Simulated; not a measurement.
Saddle point of CH11NOSi, closed shell (CH₆Si ([CH3][SiH3]) + H₂O + NH₃ → SiNH₅ ([NH2][SiH3]) + CH₄ + H₂O; bonds formed: Si1–N7, C2–H8, H6–O9; bonds broken: Si1–C2, H6–N7, H8–O9), PBE0-D4/def2-TZVP structure:

```xyz
15
angstrom
Si -0.7565 0.4033 -1.0516
C 0.6129 -1.4563 -0.1460
H -1.4734 1.5936 -1.6565
H -1.8710 -0.2653 -0.3459
H -0.1272 -0.1931 -2.2494
H 0.1217 1.0025 1.0723
N 0.3142 1.4533 0.0331
H 0.1484 -0.6808 1.0335
O 0.0053 -0.0147 1.9846
H 0.9883 -2.1099 0.6567
H -0.0126 -2.0995 -0.7713
H 1.5018 -1.1908 -0.7308
H 1.3008 1.2985 -0.1486
H 0.1072 2.4432 -0.0453
H -0.8598 -0.1840 2.3651
```

Energies are electronic, without zero-point energy. Barriers and step energies count from the start structure reached by relaxing down the imaginary mode; all methods use the PBE0-D4 structures, on which another method's saddle can fall below an end. Basis: def2-TZVPP, with def2-QZVPP for the basis limit; cores frozen in the correlated methods. B3LYP uses VWN-RPA correlation. Extrapolation: Hartree–Fock as exp(−7.88 √X), correlation as X^−2.97.

| method | barrier (kJ/mol) | step energy (kJ/mol) |
| --- | --- | --- |
| SPW92 | ? | -22.7 |
| PBE-D4 | 194.2 | -27.4 |
| BLYP-D4 | ? | -35.0 |
| r2SCAN-D4 | 206.5 | -33.4 |
| B97M-V | 238.8 | -31.4 |
| PBE0-D4 | 214.5 | -29.8 |
| B3LYP-D4 | 229.5 | -36.3 |
| r2SCAN0-D4 | 221.3 | -34.0 |
| BHLYP-D4 | 254.5 | -39.1 |
| CAM-B3LYP-D4 | 232.9 | -37.2 |
| wB97X-V | 236.0 | -33.8 |
| wB97M-V | 230.2 | -32.6 |
| B2PLYP | 239.4 | -37.2 |
| PBE-QIDH | 228.6 | -33.4 |
| RPA on PBE | 238.1 | -36.2 |
| HF | ? | -46.6 |
| MP2 | 227.1 | -37.0 |
| CCSD | 253.7 | -36.6 |
| CCSD(T) | 238.3 | -35.2 |

(1) Fill in the withheld barriers. (Judge from chemistry; the value comes from the calculation.)

T1 diagnostic: at most 0.011.

## Answers

(1) The calculation gives: SPW92 141.1; HF 329.6; BLYP-D4 214.1 kJ/mol. Each is the energy of the saddle less that of the start structure, by the same method.

For comparison, the barrier by CCSD(T) at an estimated basis limit (MP2 extrapolated from triple and quadruple zeta, plus CCSD(T) − MP2 in triple zeta) is 237.5 kJ/mol.

Labels in which every atom is bracketed show which atoms are joined, not bond orders.

For scale, one of the runs: CCSD(T)/def2-TZVPP, 289 basis functions, launched by `dft run in.yaml --threads 8 --pin off --events-out ev --progress --plain --max-ram 19148MiB`. Time: 100 s of wall clock on 8 CPU threads of an Arm Neoverse V2; the host was shared. Peak host memory: 9.2 GiB.
